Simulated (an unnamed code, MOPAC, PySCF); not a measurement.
Dimer: PH3 (SMILES P) (first 4 atoms) with HI (SMILES I); geometry from B3LYP-D3(BJ)/def2-TZVP.
(charge 0, multiplicity 1):
```xyz
6

P     -0.496    -0.553     0.414
H     -1.848    -0.670     0.010
H     -0.162     0.400    -0.579
H     -0.054    -1.666    -0.342
I      0.551    -0.028     4.459
H      0.150    -0.232     2.892
```

Interaction energies are E(AB) − E(A) − E(B) at the monomers' geometry in the complex; basis-set methods are counterpoise corrected. Rows marked so take none.

Cores are frozen in the correlated methods. Filled d and f shells under p-block atoms count as core. CBS: X⁻³ extrapolation of the correlation energy, Hartree–Fock from the larger set. Rows in 3-21G, LANL2DZ, STO-3G carry no dispersion term and start afresh at each structure; the Pople sets are all-electron and without relativity. LANL2DZ brings its own core potentials from Na on. The state reached by AM1, PM3, PM6, PM7 isn't checked; PM7 holds dispersion and hydrogen-bond terms.

Programs: the unnamed code with Gaussian orbitals; MOPAC for AM1, PM3, PM6, PM7 (differences of heats of formation); PySCF for 3-21G rows, LANL2DZ rows, STO-3G rows, the dispersion terms. Values without a source in brackets are computed. In def2 rows elements past Kr take small-core potentials, without spin–orbit coupling.

Other levels give for the interaction energy: PBE/def2-TZVPPD -114.2; B3LYP/def2-TZVPPD -54.9; B3LYP-D3(BJ)/def2-TZVPPD -122.9; wB97M-V/def2-TZVPPD -79.1; MP2/CBS(def2-TZVPPD, def2-QZVPPD) + ΔCCSD(T)/def2-TZVPPD -83.8 meV.

Task: What do these common cheap choices give for the same quantity: AM1, PM3, PM6, PM7, HF/STO-3G (no counterpoise), HF/3-21G (no counterpoise), B3LYP/3-21G (no counterpoise), B3LYP/LANL2DZ (no counterpoise)?

Result: AM1 -92.9; PM3 -220.0; PM6 -97.2; PM7 -19.6; HF/STO-3G (no counterpoise) -82.5; HF/3-21G (no counterpoise) -45.9; B3LYP/3-21G (no counterpoise) -141.9; B3LYP/LANL2DZ (no counterpoise) -126.7 meV. They span -220.0 to -19.6 meV.
